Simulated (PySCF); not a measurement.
Match the calculated data to a structure.

All candidates are C5H10F2OSi.

| technique | computed result |
| --- | --- |
| UV, strongest line | among the 10 lowest singlet transitions: S3 at 7.82 eV (159 nm, f = 0.053) [TDDFT PBE0/def2-SVPD] |
| Dipole | 2.88 D [PBE0/def2-SVPD] |
| Rotational structure | rotational constants A, B, C: 2.111, 1.129, 0.862 GHz [PBE0-D3(BJ)/def2-SVP] |
| 1H NMR | chemical shifts (computed TMS as zero) by class: 5.87 (1 H), 4.42 (1 H), 4.28 (1 H), 4.24 (1 H), 4.10 (1 H), 1.30 (3 H), 0.76 (1 H), 0.70 (1 H) ppm [GIAO PBE0/pcSseg-1] |
| XPS | Si2p3/2 106.7, C1s 290.5, C1s 290.8, C1s 292.4, C1s 292.5, C1s 294.5, O1s 538.8, F1s 692.3, F1s 692.4, Si1s 1846.4 eV [ΔSCF SCAN, pcX-2 on the ionised atom, pcseg-1 elsewhere, spin-free X2C, 2p3/2 from a spin–orbit splitting computed afterwards within the 2p shell] |
| 13C NMR | chemical shifts (computed TMS as zero) by class: 109.5 (1 C), 83.8 (1 C), 64.3 (1 C), 26.7 (1 C), 17.0 (1 C) ppm [GIAO PBE0/pcSseg-1] |
| Triplet | lowest triplet excitation (Tamm–Dancoff): 6.67 eV [TDA PBE0/def2-SVPD] |

Gas-phase values; electronic properties from PySCF, density fitting. Levels stand in brackets. Isolated species at its PBE0-D3(BJ)/def2-SVP geometry (one conformer only). NMR classes are plain means over equivalent atoms (diastereotopic ones count apart unless rotation or inversion swaps them), as if these changed places fast.

**Question.** Which candidate is it?
A. `COC1(C(F)F)C[SiH2]C1`
B. `C=CC[C@@H](O[SiH3])C(F)F`
C. `C[C@@H]1C[SiH2][C@@H](F)[C@@H](F)O1`
D. `FC(F)C[Si@@H]1CCCO1`

**Answer.** C. It is `C[C@@H]1C[SiH2][C@@H](F)[C@@H](F)O1`. Numbering: `[CH3:1][C@@H:2]1[CH2:3][SiH2:4][C@@H:5]([F:6])[C@@H:7]([F:8])[O:9]1`. Its formula, C5H10F2OSi, gives 1 degree of unsaturation: 1 ring and 0 π bonds in the structure found. 5 carbons fall into 5 classes; from least to most shielded: sp3 C–F carbon [C7] (109.5 ppm), sp3 C–F carbon [C5] (83.8 ppm), ring sp3 carbon bound to oxygen [C2] (64.3 ppm), methyl carbon [C1] (26.7 ppm), ring sp3 carbon bound to silicon [C3] (17.0 ppm). Hydrogen classes from least to most shielded: 1 H on an sp3 C–F carbon, C7 (5.87 ppm), 1 H on an SiH2 silicon, Si4 (4.42 ppm), 1 H on an sp3 C–F carbon, C5 (4.28 ppm), 1 H on an SiH2 silicon, Si4 (4.24 ppm), 1 H on an sp3 carbon bound to oxygen, C2 (4.10 ppm), 3 H on a methyl carbon, C1 (1.30 ppm, a mean of values up to 0.6 ppm apart in this geometry), 1 H on an sp3 carbon bound to silicon, C3 (0.76 ppm), 1 H on an sp3 carbon bound to silicon, C3 (0.70 ppm). The core levels belong to: Si2p3/2 106.7 eV, SiH2 silicon [Si4]; C1s 290.5 eV, sp3 carbon bound to silicon [C3]; C1s 290.8 eV, methyl carbon [C1]; C1s 292.4 eV, sp3 carbon bound to oxygen [C2]; C1s 292.5 eV, sp3 C–F carbon [C5]; C1s 294.5 eV, sp3 C–F carbon [C7]; O1s 538.8 eV, cyclic ether oxygen [O9]; F1s 692.3 eV, alkyl fluorine [F6]; F1s 692.4 eV, alkyl fluorine [F8]; Si1s 1846.4 eV, SiH2 silicon [Si4]. The optimised geometry has point group C1 and is an asymmetric top.

The others, at the same levels:
- `COC1(C(F)F)C[SiH2]C1` fails: it has 4 carbon classes against 5; its computed 13C shifts are 122.8 (1 C), 80.2 (1 C), 52.1 (1 C), 15.7 (2 C) ppm, core binding energies are Si2p3/2 106.6, C1s 290.1 (×2), C1s 292.1, C1s 292.4, C1s 295.3, O1s 538.4, F1s 693.1 (×2), Si1s 1846.3 eV and 1H shifts are 5.49 (1 H), 4.56 (1 H), 4.45 (1 H), 3.23 (3 H), 1.58 (2 H), 1.38 (2 H) ppm.
- `C=CC[C@@H](O[SiH3])C(F)F` fails: its computed 13C shifts are 142.3 (1 C), 126.6 (1 C), 119.5 (1 C), 77.0 (1 C), 39.4 (1 C) ppm, core binding energies are Si2p3/2 107.5, C1s 290.3, C1s 290.7, C1s 291.0, C1s 292.7, C1s 295.5, O1s 538.3, F1s 693.2, F1s 693.3, Si1s 1847.4 eV and 1H shifts are 6.36 (1 H), 5.54 (1 H), 5.48 (1 H), 5.47 (1 H), 4.88 (3 H), 3.41 (1 H), 2.63 (1 H), 2.20 (1 H) ppm.
- `FC(F)C[Si@@H]1CCCO1` fails: its computed 13C shifts are 119.8 (1 C), 70.1 (1 C), 29.6 (1 C), 24.8 (1 C), 12.1 (1 C) ppm, core binding energies are Si2p3/2 106.9, C1s 290.1, C1s 290.7, C1s 290.7, C1s 292.0, C1s 295.7, O1s 537.6, F1s 693.1, F1s 693.1, Si1s 1846.7 eV and 1H shifts are 6.09 (1 H), 5.14 (1 H), 4.12 (1 H), 3.61 (1 H), 1.83 (1 H), 1.65 (1 H), 1.63 (1 H), 1.07 (1 H), 1.05 (1 H), 0.99 (1 H) ppm.

Each candidate is one conformer, not necessarily the lowest. The conformers computed, where there is a choice (atom-mapped SMILES and torsion angles):
- `[CH3:1][O:2][C:3]1([CH:4]([F:5])[F:6])[CH2:7][SiH2:8][CH2:9]1`: C1–O2–C3–C4 73°, O2–C3–C4–F5 -72°
- `[CH2:1]=[CH:2][CH2:3][C@@H:4]([O:5][SiH3:6])[CH:7]([F:8])[F:9]`: C1–C2–C3–C4 -121°, C2–C3–C4–O5 -57°, C3–C4–O5–Si6 -161°, C3–C4–C7–F8 61°

The conformers of `C[C@@H]1C[SiH2][C@@H](F)[C@@H](F)O1` and `FC(F)C[Si@@H]1CCCO1` aren't listed.

Time and hardware: 10 timed runs behind this (inputs of 19 atoms) took 34 s to 8.4 min of wall time each (median 2.3 min), on one thread of various Arm Neoverse and Intel Xeon processors. For example: PBE0/pcSseg-1 NMR shielding (4 runs), 34 s to 2.2 min each; PBE0-D3(BJ)/def2-SVP geometry optimisation, 2.3 min; TDDFT PBE0/def2-SVPD, 7.8 min. Each time covers all that its run computed. The hosts were shared with other jobs.
